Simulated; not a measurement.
The numbers below are computed, except where a source is named.
Coulomb parameter of the 5f shell of the uranium ion U2+ in the model configuration [Rn] 5f3 7p1, as a second difference U = [E(n + 1) + E(n - 1) - 2 E(n)] / (1)^2 with all orbitals relaxed. "Bare": the charge of the atom changes with n. "Screened": the 7p shell takes up the change at fixed total charge, which measures U(5f,5f) + U(7p,7p) - 2 U(5f,7p). Level of theory: scalar-relativistic Kohn-Sham, PBEsol, spin-unpolarised, spherical densities, finite nucleus; Fermi nuclear charge, rms radius 5.8571 fm (a radial shooting solver on a logarithmic mesh with Libxc functionals).

case,configuration,E - E(n) (eV)
start,[Rn] 5f3 7p1,0.000
bare +1,[Rn] 5f4 7p1,-13.402
bare -1,[Rn] 5f2 7p1,25.697
screened +1,[Rn] 5f4,-5.804
screened -1,[Rn] 5f2 7p2,10.103

U(bare) = 12.295 eV, U(screened by 7p) = 4.299 eV, against the Slater integral F0(5f,5f) = 17.450 eV with frozen orbitals.

Run times: 5 timed runs behind this needed 0.22 to 0.24 s of wall time each (median 0.23 s), on one thread (processor not recorded).
